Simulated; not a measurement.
Task: All-electron calculation, scalar-relativistic Kohn-Sham, r2SCAN, spin-unpolarised, spherical densities, finite nucleus; meta-GGA in the generalised Kohn-Sham scheme; Fermi nuclear charge, rms radius of each element as measured or else 0.836 A^(1/3) + 0.57 fm. Program: a radial shooting solver on a logarithmic mesh with Libxc functionals. Each species is in its NIST ground configuration. Rank Lr3+, Sc3+, Lu3+ by mean radius of the outermost orbital (bohr), largest first.

Result: Lr3+ 1.48, Lu3+ 1.37, Sc3+ 1.13.

Cost: 6 timed runs behind this took 0.06 to 0.18 s of wall time each (median 0.14 s), on one thread (processor not recorded).
